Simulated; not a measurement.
Total energies of C2H6AlClO (`[AlH2][O]CCCl`).

| atom | x (Å) | y (Å) | z (Å) |
| --- | --- | --- | --- |
| Al1 | -0.6163 | -0.9284 | -2.0312 |
| O2 | -0.5243 | 0.1902 | -0.7646 |
| C3 | -0.3795 | 0.0689 | 0.6196 |
| C4 | 0.8416 | 0.8503 | 1.0561 |
| Cl5 | 1.0247 | 0.7684 | 2.8238 |
| H6 | -0.5120 | -2.4686 | -1.6797 |
| H7 | -0.7941 | -0.3217 | -3.4742 |
| H8 | -1.2633 | 0.4776 | 1.1219 |
| H9 | -0.2738 | -0.9770 | 0.9369 |
| H10 | 0.7477 | 1.8993 | 0.7785 |
| H11 | 1.7493 | 0.4410 | 0.6129 |

Charge 0, multiplicity 1. The structure was optimised at the PBE0-D4/def2-TZVP level. It is one conformer, not always the lowest. Basis def2-TZVPP.

RPA on PBE orbitals: Hartree–Fock energy of these orbitals -855.56901 Eh, correlation -1.41450 Eh (frozen core).

| functional | kind | energy without D4 (Eh) | D4 term (kJ/mol) |
| --- | --- | --- | --- |
| LDA (SPW92) | LDA | -853.95295 | – |
| PBE | GGA | -857.26832 | -21.2 |
| revPBE | GGA | -857.59783 | -67.1 |
| BLYP | GGA | -857.73181 | -46.9 |
| r2SCAN | meta-GGA | -857.64379 | -5.4 |
| B97M-V | meta-GGA with VV10 | -857.59605 | – |
| B3LYP | global hybrid, 20 % | -857.83526 | -34.1 |
| r2SCAN0 | meta-GGA hybrid, 25 % | -857.61824 | -6.3 |
| HSE06 (plane-wave form) | screened hybrid | -857.32054 | -16.7 |
| BHLYP | global hybrid, 50 % | -857.70602 | -25.3 |
| CAM-B3LYP | range-separated hybrid | -857.74240 | -18.2 |
| LC-ωPBE | long-range corrected hybrid | -857.48895 | – |
| ωB97M-V | range-separated hybrid meta-GGA with VV10 | -857.68221 | – |
| B2PLYP | double hybrid | -857.42051 | – |

**Question.** Give the same for PBE0, r2SCANh, ωB97X-V, PBE-QIDH. (Estimate.)

**Answer.** Computed: 
```
functional                                  kind  energy without D4 (Eh)  D4 term (kJ/mol)
      PBE0    global hybrid, 25 % exact exchange              -857.34279             -18.0
   r2SCANh                 meta-GGA hybrid, 10 %              -857.63310              -5.7
   ωB97X-V  range-separated hybrid GGA with VV10              -857.63595                 –
  PBE-QIDH                         double hybrid              -857.15261                 –
```

B3LYP takes the VWN-RPA correlation (the form of Gaussian; ORCA's B3LYP/G). HSE06 is the plane-wave form, built on full-range PBE exchange. The double hybrids freeze the cores in their second-order part.

LC-ωPBE has ω = 0.4 bohr⁻¹.

Wall times of runs on this molecule (11 atoms): LC-wPBE/def2-TZVPP single point, 3.1 s; PBE0-D4/def2-TZVPP single point, 4.4 s; wB97X-V/def2-TZVPP single point, 9.5 s; wB97M-V/def2-TZVPP single point, 14 s; PBE0-D4/def2-TZVP relaxation, 54 s; PBE0-D4/def2-TZVP vibrational analysis, 3.1 min. They ran on 4 threads of Arm Neoverse V1. The hosts were shared with other jobs. The program was a development build.
